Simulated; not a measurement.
Results at the PBE0-D4/def2-TZVP geometry: HOMO energy (PBE0/def2-TZVPP) -6.71 eV; HOMO energy (PBE/def2-TZVPP) -5.45 eV; size of the dipole moment (ωB97M-V/def2-TZVPP) 1.00 D.

Each molecule was computed in one conformer, which needn't be the lowest.

Problem. Which molecule gave them?
A. `CN(C)[SiH2]S`
B. `NC([SiH3])[N]1C[O][InH]1`
C. `CNCS[SiH3]`
D. `C=CSC#CO`

Solution. C. The others give `NC([SiH3])[N]1C[O][InH]1`: -6.04, -4.78, 3.69; `C=CSC#CO`: -6.10, -5.05, 2.15; `CN(C)[SiH2]S`: -6.57, -5.31, 1.93.

Wall-clock time of a run on species here: PBE0-D4/def2-TZVP vibrational analysis, 3.1 min. It ran on one NVIDIA H100 GPU, with 2 threads of AMD EPYC 7R13. Shared host and GPU; development build.
